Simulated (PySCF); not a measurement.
Spinor energies of Th(63+) (thorium, charge +63)

Start: [Ar] 3d9; 3d3/2 filled at m_j = -1/2, +1/2, +3/2; 3d5/2 filled at m_j = -5/2, -3/2, -1/2, +1/2, +3/2, +5/2. Calculated with PySCF 2.14 in an even-tempered Gaussian basis (15 s from 21 bohr⁻², ratio 2.8; 13 p from 27 bohr⁻², ratio 2.8; 8 d from 27 bohr⁻², ratio 2.8; 3 f from 96 bohr⁻², ratio 3): generalised Hartree-Fock with the X2C-1e Hamiltonian and a Gaussian nucleus; one run each with spin-orbit coupling (SO) screened by Boettger's factors, then bare. This is a chosen level, not necessarily the ground level.

| spinor shell | electrons | ε, screened SO (eV) | ε, bare SO (eV) | weight of nominal j (bare SO) | rms radius, bare SO (bohr) |
| --- | --- | --- | --- | --- | --- |
| 1s1/2 | 2 | -114389.7 | -114386.6 | 1.000 | 0.0158 |
| 2s1/2 | 2 | -24626.4 | -24625.7 | 1.000 | 0.0638 |
| 2p1/2 | 2 | -23874.6 | -23951.0 | 1.000 | 0.0533 |
| 2p3/2 | 4 | -20422.4 | -20403.2 | 1.000 | 0.0627 |
| 3s1/2 | 2 | -8977.9 | -8977.8 | 1.000 | 0.160 |
| 3p1/2 | 2 | -8645.7 | -8664.0 | 1.000 | 0.151 |
| 3p3/2 | 4 | -7803.3 | -7798.5 | 1.000 | 0.169 |
| 3d3/2 | 3 | -7323.2 | -7337.4 | 1.000 | 0.144 |
| 3d5/2 | 6 | -7148.0 | -7139.7 | 1.000 | 0.149 |

```tsv
quantity	screened SO	bare SO
E (hartree)	-22886.44888	-22889.75166
M_J	3/2	3/2
⟨J²⟩	3.750	3.750
⟨L²⟩	6.150	6.159
⟨S²⟩	0.900	0.909
```

Each row is a mean over spinors that exchange with the open shell spreads, by up to 32.777 eV (3p1/2).

Breit and QED terms are absent; they matter most for the inner s and p1/2 levels.

Densities and radii are taken from the X2C orbitals without a picture-change correction, which distorts them close to the nucleus.
